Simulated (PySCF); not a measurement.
Compound: C6H5FO.
Bonds: O1–C2, C2–C3 (aromatic), C3–C4 (aromatic), C4–C5 (aromatic), C5–C6 (aromatic), C6–C7 (aromatic), C7–F8, C2–C7 (aromatic). Hydrogens: H9 on O1; H10 on C3; H11 on C4; H12 on C5; H13 on C6.

Computed with PySCF at wB97X-D/pcSseg-2, non-relativistic, on one gas-phase PBE0-D3(BJ)/def2-TZVP geometry that isn't relaxed in the solvent. The solvent is an IEF-PCM continuum (Bondi radii, 1.10 Å for H, scaled by 1.2). The model holds no explicit solvent molecules, cavitation or dispersion.

Gas phase at wB97X-D/pcSseg-2: HOMO -8.49 eV, LUMO 1.34 eV, dipole 0.81 D.

Task: What does the continuum do to the energy, the frontier levels and the dipole at wB97X-D/pcSseg-2 in chloroform?

Result: 
| solvent | ε | E(solvent) − E(gas) (kcal/mol) | polarisation term (kcal/mol) | distortion of the solute (kcal/mol) | HOMO (eV) | LUMO (eV) | dipole (D) |
| --- | --- | --- | --- | --- | --- | --- | --- |
| chloroform | 4.711 | -3.37 | -3.60 | 0.23 | -8.46 | 1.39 | 0.99 |

The polarisation term is half the interaction of the solute with the surface charges that it induces; the rest is the cost of distorting the solute's density. The sum is the electrostatic part of solvation alone.

On one thread, Arm Neoverse V1 (aarch64), shared host with 32 logical CPUs at a one-minute load of 13, this took 84 s wall and 1.9 GiB of memory at its peak. This is the whole shielding run at wB97X-D/pcSseg-2 in chloroform, SCF included.

Conformer computed: `[OH:1][c:2]1[cH:3][cH:4][cH:5][cH:6][c:7]1[F:8]`: H–O1–C2–C3 180°.

wB97X-D is run here without its empirical dispersion term; that term would change no orbital, density or response property at a fixed geometry.
